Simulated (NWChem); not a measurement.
# AlH$_{4}$OF; SMILES of its parts O.[F][AlH2]

```xyz
7

Al     0.6914    -0.2898     0.0090
H      1.4992    -0.3569     1.3718
H      1.3842    -0.1107    -1.4168
F     -0.7964    -1.1163    -0.0022
O     -0.3875     1.4110     0.0735
H     -1.2789     1.0209     0.0703
H     -0.3252     1.9732    -0.7105
```
Atoms are numbered in this order, from 1.

Results from NWChem. Pople sets run with spherical d functions. Geometry: optimised at PBE0/def2-SVP. Ions are spin-unrestricted doublets at the neutral geometry; other ion states weren't tried.

### Question
Order these by “ΔSCF minus −ε(HOMO) (eV)”, lowest first: B3LYP/6-31+G*; M06-2X/6-31+G*; PBE0/6-31+G*; PBE/6-31+G*.

### Answer
M06-2X/6-31+G* (1.53), PBE0/6-31+G* (2.53), B3LYP/6-31+G* (2.75), PBE/6-31+G* (3.51)
